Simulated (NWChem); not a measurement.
```csv
,SMILES,formula,geometry optimised at
A,[O]=[V]([F])([F])[F],VOF3,PBE-D3(BJ)/def2-SVP
B,[Cl][K],KCl,PBE0-D3(BJ)/def2-TZVP
C,O=C1CCCCC1,C6H10O,B3LYP/6-31G* (spherical d)
D,[Be]=[O],BeO,PBE0/def2-SVP
```

Problem. Rank by vertical ionisation energy (ΔSCF), lowest first, as NWChem gives it at B3LYP/def2-SVP. Flexible species stand in one conformer each, which need not be the lowest.

Solution. B (8.44 eV), C (9.03 eV), D (10.27 eV), A (13.68 eV)
